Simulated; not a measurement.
C2H5F2Ga (`C[CH2][Ga]([F])[F]`). Total charge 0; spin multiplicity 1. Correlated methods include outer-core shells of Ga, which these sets cover unevenly. Scalar relativity is left out up to krypton.

Cartesian coordinates in Å:
```
C 0.9590 -0.2697 0.9016
C 0.4706 0.2026 -0.4621
Ga -1.4643 0.1565 -0.6866
F -2.5868 -0.3765 0.5457
F -2.3222 0.6362 -2.1331
H 2.0495 -0.2188 0.9589
H 0.6663 -1.3017 1.1034
H 0.5576 0.3422 1.7115
H 0.7807 1.2314 -0.6676
H 0.8896 -0.4020 -1.2719
```

Problem. Give the diagnostics of a CCSD(T)/def2-TZVPP run (frozen core). (An estimate is asked.)

Solution. The program gave: T1 = 0.0131, largest single amplitude 0.035, largest double 0.019, (T) share of the correlation energy 3.4 %, 9 CCSD cycles. The RHF solution is stable towards an unrestricted one. T1 lies under the customary mark of 0.02 for closed shells.
